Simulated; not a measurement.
Values are calculated unless marked as measured or tabulated.
Species: Re+. Configuration: [Xe] 4f14 5d5 6s1.

Level of theory: scalar-relativistic Kohn-Sham, LDA (Slater exchange, Perdew-Wang correlation), spin-polarised, spherical densities, finite nucleus; open shells are filled with parallel spins first (spin-orbit coupling, left out, can overturn this in heavy ions); Fermi nuclear charge, rms radius 5.3698 fm (a radial shooting solver on a logarithmic mesh with Libxc functionals).

Energy parts (hartree):
total: -16679.6400
kinetic: 18420.2853
electron-nucleus: -41270.5291
Hartree: 6491.3321
exchange-correlation: -320.7283

Orbitals (lengths in bohr, moments of r in powers of bohr; r(90%) holds 90 % of the orbital's charge):
| orbital | occ. | eigenvalue (hartree) | r(90%) | <r^4> |
|---|---|---|---|---|
| 1s up | 1 | -2630.668 | 0.0329 | 5.471e-07 |
| 1s down | 1 | -2630.668 | 0.0329 | 5.471e-07 |
| 2s up | 1 | -456.4137 | 0.118 | 0.00008186 |
| 2s down | 1 | -456.4048 | 0.118 | 0.00008186 |
| 2p up | 3 | -398.6204 | 0.111 | 0.00006459 |
| 2p down | 3 | -398.6129 | 0.111 | 0.00006459 |
| 3s up | 1 | -105.8605 | 0.290 | 0.003002 |
| 3s down | 1 | -105.8563 | 0.290 | 0.003002 |
| 3p up | 3 | -88.81138 | 0.296 | 0.003238 |
| 3p down | 3 | -88.80694 | 0.296 | 0.003238 |
| 3d up | 5 | -69.41373 | 0.278 | 0.002497 |
| 3d down | 5 | -69.40719 | 0.278 | 0.002497 |
| 4s up | 1 | -22.28343 | 0.633 | 0.06988 |
| 4s down | 1 | -22.27434 | 0.633 | 0.06984 |
| 4p up | 3 | -16.68630 | 0.681 | 0.09323 |
| 4p down | 3 | -16.67707 | 0.681 | 0.09309 |
| 4d up | 5 | -9.65385 | 0.750 | 0.1356 |
| 4d down | 5 | -9.64260 | 0.749 | 0.1349 |
| 5s up | 1 | -3.44801 | 1.49 | 2.160 |
| 5s down | 1 | -3.37290 | 1.48 | 2.096 |
| 5p up | 3 | -2.05208 | 1.77 | 4.271 |
| 5p down | 3 | -1.95609 | 1.75 | 4.110 |
| 4f up | 7 | -1.84581 | 0.960 | 0.4135 |
| 4f down | 7 | -1.82591 | 0.950 | 0.3908 |
| 5d up | 5 | -0.52363 | 2.88 | 29.77 |
| 6s up | 1 | -0.50746 | 4.06 | 116.2 |
| 6s down | 0 | -0.40531 | 4.37 | 156.0 |
| 5d down | 0 | -0.40208 | 2.98 | 35.92 |
| 6p up | 0 | -0.28154 | 5.32 | 341.8 |
| 6p down | 0 | -0.21518 | 6.07 | 573.4 |
| 7s up | 0 | -0.12231 | 9.96 | 4239 |
| 7s down | 0 | -0.10801 | 10.9 | 6099 |

The highest occupied level is 6s up at -13.809 eV. For comparison, the ionisation energy in NIST's Atomic Spectra Database is 16.6 eV (semi-empirical). In exact Kohn-Sham theory the highest level is minus the ionisation energy, but local and semilocal functionals leave it too shallow, through self-interaction and a potential that decays too fast; potentials with the right tail come closer. Spin moment in Bohr magnetons: 6.

Time and hardware: the calculation behind this took 0.31 s on one thread (processor not recorded).
